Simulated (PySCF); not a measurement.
PySCF input (CCSD(T)/cc-pVDZ):

```python
from pyscf import gto, scf, mp, cc as ccmod

mol = gto.M(
    atom='''
    Si    0.00714127    1.04995696    0.80957954
    H    -0.41840924    1.86076314   -0.40814884
    Si    0.01975272   -0.90056355   -0.58375403
    H     0.97687736   -0.69981080   -1.70695297
    H    -1.33626862   -1.10126450   -1.16589692
    H     0.40128468   -2.15119550    0.11944169
    ''',
    basis='cc-pvdz',
    charge=0,
    spin=0,
    verbose=4,
)

mf = scf.RHF(mol)
mf.conv_tol = 1e-10
mf.max_cycle = 100
mf.kernel()
mp2 = mp.MP2(mf, frozen=10).run()
cc = ccmod.CCSD(mf, frozen=10)
cc.max_cycle = 100
cc.kernel()
et = cc.ccsd_t()
print(f'E(CCSD(T)) = {cc.e_tot + et:.9f}')
```

End of the output:

```
Extra cycle  E= -580.115588225721  delta_E= -1.82e-12  |g|= 9.46e-07  |ddm|= 5.74e-06
converged SCF energy = -580.115588225721

******** <class 'pyscf.mp.mp2.RMP2'> ********
nocc = 6, nmo = 46
frozen orbitals 10
E(RMP2) = -580.302566289011  E_corr = -0.186978063290222
E(SCS-RMP2) = -580.317168608409  E_corr = -0.201580382687519
E_corr(same-spin) = -0.0262999537624011
E_corr(oppo-spin) = -0.160678109527821

******** <class 'pyscf.cc.ccsd.CCSD'> ********
CC2 = 0
CCSD nocc = 6, nmo = 46
frozen orbitals 10
max_cycle = 100
direct = 0
conv_tol = 1e-07
conv_tol_normt = 1e-05
diis_space = 6
diis_start_cycle = 0
diis_start_energy_diff = 1e+09
Init t2, MP2 energy = -580.302566288964  E_corr(MP2) -0.186978063243164
Init E_corr(CCSD) = -0.18697806324389
cycle = 1  E_corr(CCSD) = -0.221458386303565  dE = -0.0344803231  norm(t1,t2) = 0.0600266
cycle = 2  E_corr(CCSD) = -0.23063771220996  dE = -0.00917932591  norm(t1,t2) = 0.0249463
cycle = 3  E_corr(CCSD) = -0.236010999930527  dE = -0.00537328772  norm(t1,t2) = 0.013036
cycle = 4  E_corr(CCSD) = -0.235956966565954  dE = 5.40333646e-05  norm(t1,t2) = 0.00375512
cycle = 5  E_corr(CCSD) = -0.235764064944868  dE = 0.000192901621  norm(t1,t2) = 0.00161986
cycle = 6  E_corr(CCSD) = -0.235789101562013  dE = -2.50366171e-05  norm(t1,t2) = 0.000583701
cycle = 7  E_corr(CCSD) = -0.235796524162197  dE = -7.42260018e-06  norm(t1,t2) = 0.000202944
cycle = 8  E_corr(CCSD) = -0.235794777822521  dE = 1.74633968e-06  norm(t1,t2) = 8.39457e-05
cycle = 9  E_corr(CCSD) = -0.235793768493564  dE = 1.00932896e-06  norm(t1,t2) = 3.68171e-05
cycle = 10  E_corr(CCSD) = -0.235793070842006  dE = 6.97651559e-07  norm(t1,t2) = 1.04731e-05
cycle = 11  E_corr(CCSD) = -0.235792551334319  dE = 5.19507686e-07  norm(t1,t2) = 4.43977e-06
cycle = 12  E_corr(CCSD) = -0.235792364978339  dE = 1.8635598e-07  norm(t1,t2) = 1.76254e-06
cycle = 13  E_corr(CCSD) = -0.235792310444567  dE = 5.45337716e-08  norm(t1,t2) = 8.59863e-07
CCSD converged
E(CCSD) = -580.3513805361656  E_corr = -0.2357923104445674
CCSD(T) correction = -0.00607353130382153
E(CCSD(T)) = -580.357454067
```
